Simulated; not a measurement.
Born–Oppenheimer molecular dynamics of C2H3OSi (7 atoms, charge -1, multiplicity 1). It starts at the highest image of a converged band. Of that band: Neighbouring images differ by up to 1.5 eV, so the band resolves the path poorly. A vibrational analysis at the climbing image gives one clearly imaginary mode, 1641i cm⁻¹: a first-order saddle point.

Computed with RKS PBE/def2-SVP.

- ensemble: NVE (velocity Verlet)
- time step: 0.5 fs
- steps asked: 200
- starting velocities drawn for: 300 K
- seed: 11342

Frames 0.5 fs apart, positions in Å, forces in eV/Å.

Velocities at 70.0 fs (Å/ps):

```
O -10.30 -0.58 -8.04
C -15.69 12.61 -13.43
C 9.75 -10.25 13.54
Si 1.61 2.49 1.85
H 98.04 -35.36 43.06
H 93.87 -54.23 21.83
H -2.57 1.27 9.85
```

```xyz
7
Properties=species:S:1:pos:R:3:forces:R:3 time_fs=70.0 energy_less_start_eV=-1.879 T=3205
O -1.527 0.428 -1.198 0.00 -1.50 -2.14
C -0.930 0.716 -0.180 -0.90 0.98 0.29
C 0.318 0.005 0.367 -2.91 3.41 1.69
Si 1.080 -1.395 -0.411 0.65 -0.56 0.62
H -1.767 1.706 0.193 2.81 -1.23 1.43
H 0.490 0.465 1.422 0.20 -0.81 -1.19
H 1.869 -1.566 1.003 0.14 -0.29 -0.70
7
Properties=species:S:1:pos:R:3:forces:R:3 time_fs=70.5 energy_less_start_eV=-2.082 T=3517
O -1.532 0.428 -1.202 -0.12 -1.41 -2.18
C -0.938 0.722 -0.187 -0.25 0.80 0.90
C 0.322 0.000 0.374 -2.99 3.42 1.46
Si 1.081 -1.394 -0.410 0.69 -0.65 0.58
H -1.715 1.686 0.216 2.57 -1.17 1.24
H 0.537 0.437 1.431 -0.05 -0.68 -1.28
H 1.868 -1.566 1.007 0.16 -0.31 -0.72
7
Properties=species:S:1:pos:R:3:forces:R:3 time_fs=71.0 energy_less_start_eV=-2.267 T=3801
O -1.538 0.427 -1.207 -0.25 -1.28 -2.16
C -0.946 0.729 -0.194 0.49 0.47 1.42
C 0.326 -0.004 0.381 -3.04 3.36 1.17
Si 1.082 -1.393 -0.409 0.71 -0.72 0.54
H -1.656 1.664 0.242 2.20 -0.97 1.06
H 0.584 0.407 1.438 -0.28 -0.52 -1.31
H 1.867 -1.566 1.009 0.18 -0.33 -0.72
7
Properties=species:S:1:pos:R:3:forces:R:3 time_fs=71.5 energy_less_start_eV=-2.414 T=4025
O -1.543 0.427 -1.212 -0.37 -1.10 -2.05
C -0.954 0.735 -0.200 1.33 -0.07 1.79
C 0.330 -0.008 0.389 -3.06 3.23 0.84
Si 1.083 -1.392 -0.408 0.72 -0.78 0.49
H -1.592 1.640 0.271 1.67 -0.60 0.93
H 0.630 0.376 1.441 -0.49 -0.34 -1.28
H 1.867 -1.567 1.010 0.20 -0.35 -0.72
7
Properties=species:S:1:pos:R:3:forces:R:3 time_fs=72.0 energy_less_start_eV=-2.498 T=4153
O -1.548 0.426 -1.217 -0.46 -0.86 -1.86
C -0.961 0.742 -0.206 2.24 -0.83 1.94
C 0.333 -0.010 0.396 -3.05 3.06 0.47
Si 1.084 -1.391 -0.407 0.72 -0.82 0.44
H -1.524 1.614 0.302 1.00 -0.03 0.90
H 0.676 0.344 1.441 -0.68 -0.14 -1.20
H 1.867 -1.570 1.009 0.23 -0.37 -0.70
7
Properties=species:S:1:pos:R:3:forces:R:3 time_fs=72.5 energy_less_start_eV=-2.503 T=4161
O -1.553 0.425 -1.222 -0.52 -0.58 -1.58
C -0.968 0.748 -0.211 3.16 -1.78 1.86
C 0.335 -0.013 0.404 -3.02 2.83 0.08
Si 1.085 -1.390 -0.406 0.70 -0.85 0.39
H -1.454 1.589 0.335 0.24 0.72 1.00
H 0.719 0.312 1.439 -0.83 0.05 -1.08
H 1.868 -1.573 1.006 0.26 -0.39 -0.67
7
Properties=species:S:1:pos:R:3:forces:R:3 time_fs=73.0 energy_less_start_eV=-2.429 T=4050
O -1.559 0.423 -1.228 -0.53 -0.27 -1.22
C -0.975 0.754 -0.216 3.97 -2.78 1.59
C 0.336 -0.014 0.412 -2.97 2.56 -0.34
Si 1.086 -1.389 -0.405 0.68 -0.87 0.33
H -1.383 1.565 0.371 -0.48 1.51 1.20
H 0.761 0.280 1.433 -0.96 0.25 -0.92
H 1.869 -1.577 1.002 0.29 -0.41 -0.64
7
Properties=species:S:1:pos:R:3:forces:R:3 time_fs=73.5 energy_less_start_eV=-2.300 T=3854
O -1.564 0.422 -1.234 -0.51 0.05 -0.81
C -0.981 0.760 -0.221 4.53 -3.60 1.28
C 0.337 -0.015 0.419 -2.90 2.26 -0.77
Si 1.087 -1.388 -0.403 0.64 -0.88 0.26
H -1.314 1.544 0.409 -1.03 2.15 1.36
H 0.800 0.249 1.426 -1.05 0.45 -0.73
H 1.871 -1.581 0.996 0.33 -0.42 -0.59
7
Properties=species:S:1:pos:R:3:forces:R:3 time_fs=74.0 energy_less_start_eV=-2.147 T=3619
O -1.570 0.421 -1.240 -0.45 0.36 -0.38
C -0.985 0.765 -0.226 4.80 -4.03 1.15
C 0.338 -0.016 0.427 -2.82 1.93 -1.19
Si 1.088 -1.387 -0.402 0.60 -0.88 0.19
H -1.247 1.529 0.451 -1.37 2.43 1.30
H 0.837 0.219 1.417 -1.11 0.63 -0.54
H 1.874 -1.587 0.989 0.36 -0.43 -0.53
7
Properties=species:S:1:pos:R:3:forces:R:3 time_fs=74.5 energy_less_start_eV=-1.988 T=3373
O -1.575 0.420 -1.246 -0.36 0.64 0.06
C -0.989 0.769 -0.230 4.85 -4.01 1.32
C 0.337 -0.016 0.434 -2.74 1.58 -1.60
Si 1.090 -1.387 -0.401 0.55 -0.87 0.10
H -1.183 1.519 0.496 -1.54 2.31 0.92
H 0.871 0.190 1.406 -1.15 0.80 -0.34
H 1.878 -1.594 0.980 0.39 -0.44 -0.47
7
Properties=species:S:1:pos:R:3:forces:R:3 time_fs=75.0 energy_less_start_eV=-1.820 T=3112
O -1.581 0.419 -1.252 -0.23 0.88 0.48
C -0.992 0.772 -0.234 4.81 -3.66 1.77
C 0.337 -0.016 0.441 -2.66 1.24 -1.97
Si 1.091 -1.386 -0.400 0.48 -0.86 0.02
H -1.123 1.515 0.543 -1.65 1.90 0.25
H 0.902 0.163 1.395 -1.18 0.95 -0.15
H 1.882 -1.602 0.970 0.42 -0.44 -0.40
7
Properties=species:S:1:pos:R:3:forces:R:3 time_fs=75.5 energy_less_start_eV=-1.630 T=2817
O -1.587 0.418 -1.258 -0.07 1.09 0.90
C -0.994 0.775 -0.237 4.75 -3.18 2.35
C 0.335 -0.016 0.448 -2.58 0.90 -2.31
Si 1.092 -1.385 -0.398 0.42 -0.84 -0.07
H -1.066 1.516 0.590 -1.78 1.38 -0.55
H 0.931 0.138 1.383 -1.19 1.08 0.01
H 1.888 -1.611 0.960 0.45 -0.43 -0.32
```

Of the whole run (100 fs, mean temperature of the second half 2566 K): The conserved energy stayed within 1.4 meV per atom of its start (net change -0.61 meV per atom), so the integration is sound. The system heated up, since it started high on the potential surface and ran downhill. A run of 0.1 ps of so small a system gives no equilibrium averages. The orbitals stay closed-shell, which can raise the energy where a bond breaks towards radicals; this wasn't checked here. Limits of this set-up: an anion without diffuse functions, the dipole of an ion depends on the origin.

Run time: 4.8 min on 1 thread of Arm Neoverse V2 (shared host), peak memory 0.14 GiB.
